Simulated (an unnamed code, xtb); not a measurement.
Two isomers of C2H7ClSSi

Structure X: `C[Si](C)(S)Cl`, a singlet. Structure Y: `C[Si@@H](Cl)CS`, a singlet. Both are isolated molecules in the gas phase, relaxed with PBE-D3(BJ)/def2-SVP; the shapes shown needn't be the lowest conformers.

X (Å):

```yaml
atoms:
  - { symbol: C, position_ang: [0.0938, -0.9553, -0.8879] }
  - { symbol: C, position_ang: [0.9486, 2.0637, -0.8290] }
  - { symbol: Cl, position_ang: [-1.7278, 1.2527, -2.3782] }
  - { symbol: S, position_ang: [-1.5490, 0.9806, 1.1090] }
  - { symbol: Si, position_ang: [-0.4640, 0.8292, -0.7538] }
  - { symbol: H, position_ang: [-0.7749, -1.6422, -0.8611] }
  - { symbol: H, position_ang: [0.6306, -1.1131, -1.8449] }
  - { symbol: H, position_ang: [0.7760, -1.2140, -0.0527] }
  - { symbol: H, position_ang: [1.6562, 1.8879, 0.0062] }
  - { symbol: H, position_ang: [0.5717, 3.1033, -0.7570] }
  - { symbol: H, position_ang: [1.4939, 1.9631, -1.7896] }
  - { symbol: H, position_ang: [-1.7496, 2.3237, 0.9967] }
```

Y (Å):

```yaml
atoms:
  - { symbol: C, position_ang: [0.2583, -1.5965, 1.4562] }
  - { symbol: C, position_ang: [-1.7922, -0.1416, -0.3801] }
  - { symbol: Cl, position_ang: [-2.9093, -2.0545, 1.9864] }
  - { symbol: S, position_ang: [-0.5489, 0.1015, -1.7158] }
  - { symbol: Si, position_ang: [-1.3901, -1.7248, 0.5747] }
  - { symbol: H, position_ang: [0.5184, -2.5508, 1.9549] }
  - { symbol: H, position_ang: [1.0495, -1.3462, 0.7210] }
  - { symbol: H, position_ang: [0.2244, -0.7990, 2.2255] }
  - { symbol: H, position_ang: [-1.4215, -2.8784, -0.3895] }
  - { symbol: H, position_ang: [-1.6824, 0.7373, 0.2884] }
  - { symbol: H, position_ang: [-2.8263, -0.1211, -0.7802] }
  - { symbol: H, position_ang: [-0.8132, -1.0588, -2.3820] }
```

Quicker runs give these differences E(Y) − E(X): GFN2-xTB +17.2 kcal/mol; HF/STO-3G +23.2 kcal/mol (at GFN2-xTB geometries); r2SCAN-D4/def2-SVP +30.0 kcal/mol (at GFN2-xTB geometries).

Q: Estimate E(Y) − E(X) at the level CCSD(T)/def2-SVP + ΔMP2/def2-TZVPP.

A: Calculated at CCSD(T)/def2-SVP + ΔMP2/def2-TZVPP: E(Y) − E(X) = +28.9 kcal/mol, so structure X lies lower.

The same difference at several levels:

```
                             level             geometry  E(Y) − E(X) (kcal/mol)  departure from the last row (kcal/mol)  job, with rough time for the two
                          GFN2-xTB             GFN2-xTB                     +17.2                                   −11.7                      optimisation
                         HF/STO-3G             GFN2-xTB                     +23.2                                    −5.6              single point, 0.64 s
                r2SCAN-D4/def2-SVP             GFN2-xTB                     +30.0                                    +1.2               single point, 5.3 s
               PBE-D3(BJ)/def2-SVP  PBE-D3(BJ)/def2-SVP                     +28.6                                    −0.3                optimisation, 37 s
                       HF/def2-SVP  PBE-D3(BJ)/def2-SVP                     +29.1                                    +0.3           part of the CCSD(T) run
                      MP2/def2-SVP  PBE-D3(BJ)/def2-SVP                     +29.3                                    +0.4           part of the CCSD(T) run
                  CCSD(T)/def2-SVP  PBE-D3(BJ)/def2-SVP                     +28.0                                    −0.9                      single point
CCSD(T)/def2-SVP + ΔMP2/def2-TZVPP  PBE-D3(BJ)/def2-SVP                     +28.9                                                        single point, 53 s
```

As drawn, Y has 1 C–S, 1 Si–H in place of 1 S–Si, 1 C–H.

None of the levels shown reverses the order. The largest departure from CCSD(T)/def2-SVP + ΔMP2/def2-TZVPP is that of GFN2-xTB, 11.7 kcal/mol. The last row adds to CCSD(T) the change of the MP2 difference between the two basis sets, here +0.9 kcal/mol.

With thermal terms from frequencies at re-optimised GFN2-xTB minima (ideal gas, soft modes damped towards free rotors, one conformer each, 298.15 K, 1 atm): the zero-point term adds −1.3 kcal/mol; ΔH is +27.1 and ΔG +28.0 kcal/mol.

The correlated steps freeze 17 core orbitals. Mirror images aren't counted in ΔG. Codes used: unnamed code, xtb 6.7.1; the last row on 2 threads of AMD EPYC 7R43 64-Core Processor (Zen 3) on a shared host.
